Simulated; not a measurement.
Cs4+, configuration [Kr] 4d10 5s2 5p2.75 6s0.25 (fractional occupations, a model configuration).

All-electron calculation, Dirac Kohn-Sham, LDA (Slater exchange, Perdew-Wang correlation), spin-unpolarised, spherical densities, point nucleus; open shells are shared between the two j in proportion to 2j + 1. Program: a radial shooting solver on a logarithmic mesh with Libxc functionals.

Energy parts (hartree):
part                       energy
total                  -7779.9895
kinetic                 8283.7365
electron-nucleus      -18841.6599
Hartree                 2962.9615
exchange-correlation    -185.0276

Orbitals (lengths in bohr, moments of r in powers of bohr; <r^-3> diverges for s and p1/2; r(90%) holds 90 % of the orbital's charge):
[
 {"orbital": "1s1/2", "occ.": "2", "eigenvalue (hartree)": "-1314.876", "r(90%)": "0.0470", "<r^-3>": "-"},
 {"orbital": "2s1/2", "occ.": "2", "eigenvalue (hartree)": "-207.6293", "r(90%)": "0.173", "<r^-3>": "-"},
 {"orbital": "2p1/2", "occ.": "2", "eigenvalue (hartree)": "-195.5235", "r(90%)": "0.154", "<r^-3>": "-"},
 {"orbital": "2p3/2", "occ.": "4", "eigenvalue (hartree)": "-182.5938", "r(90%)": "0.162", "<r^-3>": "5919"},
 {"orbital": "3s1/2", "occ.": "2", "eigenvalue (hartree)": "-44.46950", "r(90%)": "0.440", "<r^-3>": "-"},
 {"orbital": "3p1/2", "occ.": "2", "eigenvalue (hartree)": "-39.40314", "r(90%)": "0.435", "<r^-3>": "-"},
 {"orbital": "3p3/2", "occ.": "4", "eigenvalue (hartree)": "-36.92608", "r(90%)": "0.451", "<r^-3>": "1161"},
 {"orbital": "3d3/2", "occ.": "4", "eigenvalue (hartree)": "-27.99061", "r(90%)": "0.426", "<r^-3>": "187.9"},
 {"orbital": "3d5/2", "occ.": "6", "eigenvalue (hartree)": "-27.46407", "r(90%)": "0.431", "<r^-3>": "172.6"},
 {"orbital": "4s1/2", "occ.": "2", "eigenvalue (hartree)": "-9.71448", "r(90%)": "1.000", "<r^-3>": "-"},
 {"orbital": "4p1/2", "occ.": "2", "eigenvalue (hartree)": "-7.89373", "r(90%)": "1.05", "<r^-3>": "-"},
 {"orbital": "4p3/2", "occ.": "4", "eigenvalue (hartree)": "-7.38226", "r(90%)": "1.09", "<r^-3>": "240.1"},
 {"orbital": "4d3/2", "occ.": "4", "eigenvalue (hartree)": "-4.41285", "r(90%)": "1.25", "<r^-3>": "31.08"},
 {"orbital": "4d5/2", "occ.": "6", "eigenvalue (hartree)": "-4.32746", "r(90%)": "1.26", "<r^-3>": "28.30"},
 {"orbital": "5s1/2", "occ.": "2", "eigenvalue (hartree)": "-2.47439", "r(90%)": "2.32", "<r^-3>": "-"},
 {"orbital": "5p1/2", "occ.": "0.916667", "eigenvalue (hartree)": "-1.97206", "r(90%)": "2.59", "<r^-3>": "-"},
 {"orbital": "5p3/2", "occ.": "1.83333", "eigenvalue (hartree)": "-1.88956", "r(90%)": "2.67", "<r^-3>": "38.92"},
 {"orbital": "5d3/2", "occ.": "0", "eigenvalue (hartree)": "-1.18310", "r(90%)": "3.46", "<r^-3>": "3.872"},
 {"orbital": "5d5/2", "occ.": "0", "eigenvalue (hartree)": "-1.17249", "r(90%)": "3.49", "<r^-3>": "3.555"},
 {"orbital": "6s1/2", "occ.": "0.25", "eigenvalue (hartree)": "-1.00983", "r(90%)": "4.68", "<r^-3>": "-"},
 {"orbital": "6p1/2", "occ.": "0", "eigenvalue (hartree)": "-0.84712", "r(90%)": "5.22", "<r^-3>": "-"},
 {"orbital": "6p3/2", "occ.": "0", "eigenvalue (hartree)": "-0.82403", "r(90%)": "5.35", "<r^-3>": "11.02"}
]

The highest occupied level is 6s1/2 at -27.479 eV. The configuration is held as typed, so some empty levels lie below it. Summed over all electrons, <r^2> = 34.19 bohr^2, which gives a Langevin (diamagnetic) susceptibility term of -27.1 x 10^-6 cm^3/mol.

Cost: the calculation behind this took 0.19 s (wall time) on one thread of Intel Xeon Platinum 8488C. The host was shared, so the time is rough.
